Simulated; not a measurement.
System: SF$_{6}$, charge 0, singlet. SF6 (SMILES FS(F)(F)(F)(F)F).
B3LYP-D3(BJ)/def2-TZVP minimum from the program:
```xyz
7

F      0.6290    -0.4582    -1.3732
S      0.0000     0.0000     0.0000
F      1.2744    -0.5348     0.7623
F     -0.6866    -1.4125     0.1568
F     -1.2744     0.5348    -0.7623
F      0.6866     1.4125    -0.1568
F     -0.6290     0.4582     1.3732
```

Quantity: enthalpy of formation at 298 K (by atomisation, with harmonic B3LYP-D3(BJ) thermal terms and the atoms' measured values of the G2/97 table; no spin-orbit terms), in kcal/mol. Radicals and triplets start from unrestricted determinants; spin-orbit coupling is neglected. CBS(X,Y): correlation extrapolated as X^-3, Hartree-Fock from the larger set (Q,5: extrapolated as (X+1)exp(-9√X)). Functionals run without relativity, which enters their misses. Double hybrids freeze cores in their MP2 part. '+ core + X2C': CCSD(T) terms for core correlation (cc-pwCVTZ, 1s frozen past Ne) and scalar relativity (cc-pVTZ-DK).

Measured: -291.7 kcal/mol, -1220.5 kJ/mol (CRC Handbook, as tabulated in the package chemicals); atomic spin-orbit terms, which the calculations lack, would raise the computed values.

Q: What does PBE/def2-TZVPD give here, and how do the other levels compare?

A: PBE gives -321.4 kcal/mol, 29.7 kcal/mol below it. Errors of the others: PBE0/def2-TZVPD 7.6; wB97M-V/def2-TZVPD -2.3; B2PLYP/def2-TZVPD 14.9; CCSD(T)/CBS(cc-pV(Q+d)Z,cc-pV(5+d)Z) + core + X2C -4.1 kcal/mol. Nearer than PBE: PBE0/def2-TZVPD, wB97M-V/def2-TZVPD, B2PLYP/def2-TZVPD, CCSD(T)/CBS(cc-pV(Q+d)Z,cc-pV(5+d)Z) + core + X2C. Much of the CCSD(T) level's miss comes from the neglected spin-orbit terms of the seven atoms, which would raise its value towards the measured one.
